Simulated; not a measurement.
Reactions of CH6BBrSi (`C[SiH2]BBr`).

Isolated molecules relaxed with PBE0-D4/def2-TZVP; ΔE leaves out vibrations. CCSD(T)/CBS adds triple-zeta CCSD(T) − MP2 to the extrapolated MP2 energy (def2 sets, frozen cores). This one scheme is used for every species. Functionals use def2-TZVPP. For Br outer-core shells are correlated without core-valence functions, which leaves a few kJ/mol of doubt a bond. Scalar relativity is left out up to krypton. Each species was taken in one conformer, which may not be the lowest.

```csv
reaction,CCSD(T)/CBS(def2) (kJ/mol)
`C[SiH2]BBr` + `BN[SiH2]Cl` → `BBBr` + `C[SiH2]N[SiH2]Cl`,64
`C[SiH2]BBr` + `CC=C=S` → `S=C=CBBr` + `C[SiH2]C`,-120
`C[SiH2]BBr` + `O[Si](O)(F)Cl` → `C[SiH2]BO` + `O[Si](F)(Cl)Br`,-16
`C[SiH2]BBr` + `[CH3][AlH][NH][AlH2]` → `C[SiH2]B[NH][AlH2]` + `[CH3][AlH][Br]`,?
`C[SiH2]BBr` + H₂S → `C[SiH2]BS` + HBr,?
`C[SiH2]BBr` + `FB1N[SiH2]1` → `C[SiH2]B1N[SiH2]1` + `FBBr`,?
`C[SiH2]BBr` + `NC=O` → `C[SiH2]C(N)=O` + `BBr`,-3
`C[SiH2]BBr` + `BB` → `BB[SiH2]C` + `BBr`,-8
`C[SiH2]BBr` + `[NH2][ZnH]` → `C[SiH2][NH][ZnH]` + `BBr`,-82
`C[SiH2]BBr` + `[SiH3]S` → `C[SiH2]S[SiH3]` + `BBr`,-83
```

Task: Fill in the missing values. (Best estimate.)

Result: Computed: `C[SiH2]BBr` + `[CH3][AlH][NH][AlH2]` → `C[SiH2]B[NH][AlH2]` + `[CH3][AlH][Br]`: -95.2 kJ/mol; `C[SiH2]BBr` + H₂S → `C[SiH2]BS` + HBr: -12.1 kJ/mol; `C[SiH2]BBr` + `FB1N[SiH2]1` → `C[SiH2]B1N[SiH2]1` + `FBBr`: -38.9 kJ/mol.

Largest T1 diagnostic: 0.016, for `[NH2][ZnH]`.

Wall-clock times of runs on species here (2 to 14 atoms): PBE0-D4/def2-TZVPP single point (28 runs), 0.25 to 5 s each; PBE0-D4/def2-TZVP vibrational analysis (24 runs), 2.9 s to 4.1 min each. They ran on 2 to 4 threads of various AMD EPYC, Arm Neoverse and Intel Xeon processors (where recorded). Some hosts were shared, and the program was a development build.
